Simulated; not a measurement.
`CC[O][InH2]` → `[InH3]` + `CC=O` at 400 K and 1 bar (β-hydride elimination).

Program: an electronic-structure code. Geometries: PBE0-D4/def2-TZVP. ΔE: electronic, gas phase. CCSD(T)/CBS adds triple-zeta CCSD(T) − MP2 to the extrapolated MP2 energy (def2 sets, frozen cores). This one scheme is used for every species. def2 core potentials past Kr. For In outer-core shells are correlated without core-valence functions, which leaves a few kJ/mol of doubt a bond. One conformer a species, not always the lowest.

```
      species  CCSD(T)/CBS energy (Eh)  H − E (kJ/mol)  S (J/(mol·K))
`CC[O][InH2]`               -345.28422           245.7          384.5
     `[InH3]`               -191.56739            59.8          243.4
       `CC=O`               -153.66816           164.7          279.9
```

H − E and S are ideal-gas, rigid-rotor, harmonic terms from PBE0-D4/def2-TZVP, for one conformer and one mirror image of each species. 1 Eh = 2625.50 kJ/mol, R = 8.31446 J/(mol·K).

Problem. By hand: ΔE, ΔH, ΔS and ΔG.

Solution. ΔE = (-191.56739) + (-153.66816) − (-345.28422) = 0.04867 Eh = 127.8 kJ/mol. Δ(H − E) = 59.8 + 164.7 − 245.7 = -21.2, so ΔH = 106.6 kJ/mol. ΔS = 243.4 + 279.9 − 384.5 = 138.8 J/(mol·K). ΔG = 106.6 − 400 × (138.8)/1000 = 51.1 kJ/mol.

Problem. By hand: the equilibrium constant, and the temperature at which ΔG would vanish if ΔH and ΔS stayed fixed.

Solution. log₁₀ K = −ΔG/(RT ln 10) = -6.7. ΔG = 0 at ΔH/ΔS = 768 K.

The number of gas molecules changes by +1, which sets the sign of ΔS. A doubt of 5 kJ/mol in ΔE shifts log₁₀ K by 0.7 here. Other conformers and mirror images would add mixing entropy, several J/(mol·K) or more a flexible species. Modes under 60 cm⁻¹, often nearly free rotors, make the harmonic entropy too high. These are equilibria of isolated gas molecules and say nothing of rates. Largest T1 diagnostic: 0.016 (customary marks: 0.02 for closed shells, 0.045 for open ones).

Wall-clock times of runs on species here (4 to 11 atoms): PBE0-D4/def2-TZVP relaxation (3 runs), 6.5 to 29 s each; PBE0-D4/def2-TZVP vibrational analysis (3 runs), 21 s to 5.3 min each. They ran on 2 to 4 threads of Arm Neoverse V1 (where recorded). Some hosts were shared, and the program was a development build.
